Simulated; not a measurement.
Compare A (`OCC[SiH2]O`) with its isomer B (`OC(O)C[SiH3]`).

Computed with an electronic-structure code on PBE0-D4/def2-TZVP structures; ΔE is electronic, products minus reactants. CCSD(T)/CBS is the MP2 limit (def2-TZVPP, def2-QZVPP) plus CCSD(T) − MP2 in def2-TZVPP, frozen cores. Functionals use def2-TZVPP. B3LYP here is the variant with VWN-RPA as its local correlation; programs differ in this. One conformer a species, not always the lowest.

Task: Which isomer does CCSD(T)/CBS put lower? Give the gap. (An estimate is asked.)

Result: Computed: A, by 135.9 kJ/mol.

Task: Give E(B) − E(A) in kJ/mol with B2PLYP, B3LYP-D4, CCSD/def2-TZVPP, PBE0-D4, B3LYP, HF/def2-TZVPP, PBE-D4. (An estimate is asked.)

Result: the program gave: B2PLYP 136.1, B3LYP-D4 133.0, CCSD/def2-TZVPP 133.8, PBE0-D4 125.7, B3LYP 133.3, HF/def2-TZVPP 138.7, PBE-D4 120.9. None reverses the order clearly.

Largest T1 diagnostic: 0.011.

From PBE to PBE0 (25 % exact exchange), in def2-TZVPP and without D4, E(B) − E(A) moves by +4.8 kJ/mol.

Wall times of runs on species here (13 atoms): PBE-D4/def2-TZVPP single point (2 runs), 2.8 to 3.7 s each; CCSD(T)/def2-TZVPP single point (2 runs), 3.2 to 4.7 min each. They ran on 4 threads of Arm Neoverse V1 or Arm Neoverse V2. The hosts were shared, so the times are rough. The program was a development build.
